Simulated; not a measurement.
Reactions of `C[CH2][In]([NH2])[NH2]`.

Program: an electronic-structure code. Geometries: PBE0-D4/def2-TZVP. ΔE: electronic, gas phase. CCSD(T)/CBS is the MP2 limit (def2-TZVPP, def2-QZVPP) plus CCSD(T) − MP2 in def2-TZVPP, frozen cores. This one scheme is used for every species. Triplets are unrestricted, without spin–orbit coupling. def2 core potentials past Kr. For Br, Ga, Ge, In, Ti outer-core shells are correlated without core-valence functions, which leaves a few kJ/mol of doubt a bond. Scalar relativity is left out up to krypton. One conformer a species, not always the lowest.

Q: Order these by ΔE at CCSD(T)/CBS, lowest first. (Best estimate.)
A. `C[CH2][In]([NH2])[NH2]` + HCl → `[NH2][In]([NH2])[Cl]` + `CC`
B. `C[CH2][In]([NH2])[NH2]` + HBr → `[NH2][In]([NH2])[Br]` + `CC`
C. `C[CH2][In]([NH2])[NH2]` → `[NH2][InH][NH2]` + `C=C`
D. `C[CH2][In]([NH2])[NH2]` → `[CH2]` (triplet) + `[CH3][In]([NH2])[NH2]`
E. `C[CH2][In]([NH2])[NH2]` + `C#[C][GeH2][GaH2]` → `C[CH2][InH][NH2]` + `C#[C][GeH2][GaH][NH2]`
F. `C[CH2][In]([NH2])[NH2]` + `[OH][Ti]12345678([F])([C@H]9[C@@H]1[C@@H]2[C@@H]3[C@H]94)[C@H]1[C@@H]5[C@@H]6[C@@H]7[C@H]18` → `C[O][Ti]12345678([F])([C@H]9[C@@H]1[C@@H]2[C@@H]3[C@H]94)[C@H]1[C@@H]5[C@@H]6[C@@H]7[C@H]18` + `[CH3][In]([NH2])[NH2]`
G. `C[CH2][In]([NH2])[NH2]` + `C[S][GeH]([F])[Cl]` → `C[CH2][In]([NH2])[Cl]` + `C[S][GeH]([NH2])[F]`
H. `C[CH2][In]([NH2])[NH2]` + `C[N](C)[Ge][NH2]` → `C[N](C)[In]([NH2])[NH2]` + `C[CH2][Ge][NH2]`

A: B (-1.73 eV), A (-1.53 eV), G (-0.74 eV), E (-0.54 eV), F (+0.36 eV), H (+0.58 eV), C (+1.25 eV), D (+4.37 eV).

Largest T1 diagnostic: 0.019, for `C[O][Ti]12345678([F])([C@H]9[C@@H]1[C@@H]2[C@@H]3[C@H]94)[C@H]1[C@@H]5[C@@H]6[C@@H]7[C@H]18`.

Wall times of runs on species here (2 to 27 atoms): PBE0-D4/def2-TZVPP single point (21 runs), 0.2 to 23 s each on 2 to 11 threads, plus one NVIDIA H100 GPU for 5 of the runs; PBE0-D4/def2-TZVP vibrational analysis (16 runs), 1.5 s to 5 min each on 2 to 4 threads, plus one NVIDIA H100 GPU for one of the runs. They ran on various AMD EPYC, Arm Neoverse and Intel Xeon processors (where recorded). Some hosts and some GPUs were shared with other jobs. The program was a development build.
